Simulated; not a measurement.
Ac87+, configuration [He] (the NIST ground configuration).

All-electron calculation, scalar-relativistic Kohn-Sham, PBEsol, spin-polarised, spherical densities, finite nucleus; Fermi nuclear charge, rms radius 5.6697 fm. Program: a radial shooting solver on a logarithmic mesh with Libxc functionals.

Energy parts (hartree):
total: -8918.4394
kinetic: 11659.9167
electron-nucleus: -20648.5054
Hartree: 134.3178
exchange-correlation: -64.1685

Orbitals (lengths in bohr, moments of r in powers of bohr; r(max) is where P^2 peaks):
1s: occ. 2; eigenvalue (hartree) -4401.211; <r> 0.01427; r(max) 0.008600

The highest occupied level is 1s at -119763 eV. The density falls to 0.001 e/bohr^3 at r = 0.11 bohr. For comparison, the ionisation energy in NIST's Atomic Spectra Database is 119946 eV (theoretical). In exact Kohn-Sham theory the highest level is minus the ionisation energy, but local and semilocal functionals leave it too shallow, through self-interaction and a potential that decays too fast; potentials with the right tail come closer. The electron density at the nucleus is 4.46e+06 e/bohr^3 (large components only). Summed over all electrons, <r^2> = 0.0005688 bohr^2, which gives a Langevin (diamagnetic) susceptibility term of -0.000451 x 10^-6 cm^3/mol.

Beside tabulated values, note that scalar-relativistic runs lack spin-orbit coupling.

Cost: the run behind this took 0.03 s (wall time) on one thread (processor not recorded).
